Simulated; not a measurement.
A set of 12 reactions (group exchange), with CCSD(T)/CBS values in kJ/mol:

```tsv
reaction	ΔE
`ClC[TeH]` + `[NH2][AlH][SiH3]` → `[NH2][AlH][SiH2][TeH]` + `CCl`	-115.5
`[F][Al]([Cl])[GeH3]` + Br₂ → `[F][Al]([Cl])[Br]` + `[GeH3][Br]`	-291.4
`[NH2][SnH2][SiH2]O` + `[SiH3]O[SiH3]` → `O[SiH2][SiH2]O[SiH3]` + `[NH2][SnH3]`	47.5
`[SiH3]N[SiH2][SeH]` + `N[SiH2][AlH2]` → `N[SiH2][AlH][SeH]` + `[SiH3]N[SiH3]`	-60.2
`[OH][SnH]([Cl])[Cl]` + `C=C(Cl)Br` → `[OH][SnH2][Cl]` + `Cl/C=C(/Cl)Br`	164.4
`O=CB[SiH3]` + `CC(C)(O)F` → `OB[SiH3]` + `CC(C)(F)C=O`	-166.3
`B[SiH](F)S` + `CNCCN` → `BNCCN` + `C[SiH](F)S`	-259.1
`[Cl][Ge][Cl]` + CH₄ → `[CH3][Ge][Cl]` + HCl	140.3
`O[SiH](Cl)[S][GeH2][Cl]` + CH₄ → `C[SiH](O)Cl` + `[SH][GeH2][Cl]`	70.3
`C=CC(=[Se])[SeH]` + `NBO` → `NB(O)[SeH]` + `C=CC=[Se]`	-57.8
`B[Te]C` + `N[SiH2]F` → `C[Te][SiH](N)F` + BH₃	37.9
`B[SiH2][SiH2]Cl` + `C=C=C=C` → `BC=C=C=C` + `[SiH3][SiH2]Cl`	-58.4
```

Computed with an electronic-structure code on PBE0-D4/def2-TZVP structures; ΔE is electronic, products minus reactants. CBS: MP2 limit from def2 TZ/QZ plus the TZ coupled-cluster correction, frozen cores. This one scheme is used for every species. DFT in def2-TZVPP. B3LYP here is the variant with VWN-RPA as its local correlation; programs differ in this. Elements past krypton have def2 core potentials. For Br, Ge, Se, Sn, Te outer-core shells are correlated without core-valence functions, which leaves a few kJ/mol of doubt a bond. Scalar relativity is left out up to krypton. Each species was taken in one conformer, which may not be the lowest. Close contacts that the SMILES don't draw, and that count in the energies: S···B 2.08 Å in `B[SiH](F)S`; Cl···B 2.28 Å in `B[SiH2][SiH2]Cl`.

Question: Give the mean, mean absolute and largest difference (level minus CCSD(T)/CBS, kJ/mol) for: PBE-D4, PBE0-D4, B3LYP-D4, ωB97X-V, ωB97M-V, B2PLYP, HF/def2-TZVPP, MP2/def2-TZVPP, CCSD/def2-TZVPP, CCSD(T)/def2-TZVPP, MP2/def2-QZVPP, SCS-MP2/def2-QZVPP, HF/CBS(def2), CCSD/CBS(def2). (Estimate.)

Answer: the program gave:
| level | mean | mean absolute | largest |
| --- | --- | --- | --- |
| PBE-D4 | 9.2 | 12.7 | 33.4 |
| PBE0-D4 | 3.3 | 7.0 | 20.9 |
| B3LYP-D4 | 2.1 | 5.2 | 15.5 |
| ωB97X-V | -0.5 | 3.4 | -8.1 |
| ωB97M-V | 0.0 | 2.2 | 5.0 |
| B2PLYP | -0.3 | 4.3 | -11.3 |
| HF/def2-TZVPP | -14.7 | 18.9 | -46.0 |
| MP2/def2-TZVPP | -1.9 | 4.9 | -21.6 |
| CCSD/def2-TZVPP | -3.9 | 4.7 | -7.9 |
| CCSD(T)/def2-TZVPP | -1.1 | 3.0 | -5.9 |
| MP2/def2-QZVPP | -1.2 | 5.2 | -18.9 |
| SCS-MP2/def2-QZVPP | -2.5 | 4.4 | -12.0 |
| HF/CBS(def2) | -14.5 | 18.9 | -47.3 |
| CCSD/CBS(def2) | -2.7 | 3.3 | -7.0 |

The largest T1 diagnostic in the set is 0.021, for `O=CB[SiH3]` (customary mark 0.02).

CCSD(T)/CBS is a level of theory with its own doubt, and the functionals carry their triple-zeta basis error, so these figures describe this set and don't rank the functionals.

Wall-clock times of runs on species here (2 to 15 atoms): PBE-D4/def2-TZVPP single point (47 runs), 0.25 to 4.8 s each on 2 to 4 threads, plus one NVIDIA H100 GPU for one of the runs; B97M-V/def2-TZVPP single point (40 runs), 0.7 to 18 s each on 2 to 4 threads; MP2/def2-QZVPP single point (38 runs), 4.4 to 48 s each on 2 to 4 threads, plus one NVIDIA H100 GPU for 2 of the runs; PBE0-D4/def2-TZVP vibrational analysis (39 runs), 1.5 s to 4 min each on 2 to 4 threads, plus one NVIDIA H100 GPU for one of the runs. They ran on various AMD EPYC, Arm Neoverse and Intel Xeon processors (where recorded). Some hosts and some GPUs were shared with other jobs. The program was a development build.
